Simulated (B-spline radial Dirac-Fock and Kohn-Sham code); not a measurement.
## Characteristic X-ray lines: Db⁶⁶⁺

System: the Db⁶⁶⁺ ion in the configuration [Kr] 4d3 (predicted ground configuration).

These are calculated numbers from a radial finite-basis atomic code; the model is Dirac-Fock (average of configuration) total-energy differences with a finite nucleus, the Breit interaction including its frequency dependence, and self-energy and vacuum-polarisation corrections. A line energy is the difference of two single-hole energies; the list is a selection of electric-dipole transitions between resolved j subshells. Electron correlation is not included.

```
 line  energy (eV)  wavelength (Å)
 Kβ2'     159863.9        0.077556
Kβ2''     159238.8        0.077861
  Kβ1     154749.7        0.080119
  Kβ3     152895.9        0.081091
  Kα1     137359.3        0.090263
  Kα2     129871.7        0.095467
  Lγ3      31002.7         0.39991
  Lγ2      30377.6         0.40814
  Lγ5      29150.8         0.42532
  Lβ3      25888.5         0.47892
  Lβ1      25545.4         0.48535
  Lβ4      24034.8         0.51585
   Lη      22572.7         0.54927
  Lβ6      21663.2         0.57233
  Lα1      18399.1         0.67386
  Lα2      18057.8         0.68660
   Lℓ      15085.1         0.82190
  Mζ1       4105.5          3.0199
  Mζ2       3821.7          3.2442
```
